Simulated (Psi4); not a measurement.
bis(trichlorosilyl)methane (CH2Cl6Si2), singlet, geometry from GFN2-xTB.

Here is a job for Psi4.
```
memory 2 GB

molecule {
0 1
Cl    3.26052000   -0.53738498   -1.13336811
Si    1.60710573    0.23649542   -0.26836104
Cl    2.00035562    0.66527047    1.65976350
Cl    1.07094830    1.91445903   -1.24446984
C     0.22253351   -1.07870862   -0.36950706
Si   -1.54059755   -0.55888706    0.15792715
Cl   -2.29245094    0.75063201   -1.17475212
Cl   -1.52172421    0.27063151    1.99296333
Cl   -2.69199891   -2.21846337    0.18936396
H     0.52408362   -1.93415496    0.23660337
H     0.17355337   -1.44756964   -1.39499878
}

set {
  basis 6-31g*
}

energy('pbe0')
print_variables()
```

Task: What does this run give for the total energy, dipole moment, nuclear repulsion energy, number of basis functions?

Result: 
```
Quantity                          Result
-------------------------  -------------
total energy               -3378.5016 Eh
dipole moment                     1.47 D
nuclear repulsion energy    1340.0387 Eh
number of basis functions            171
```
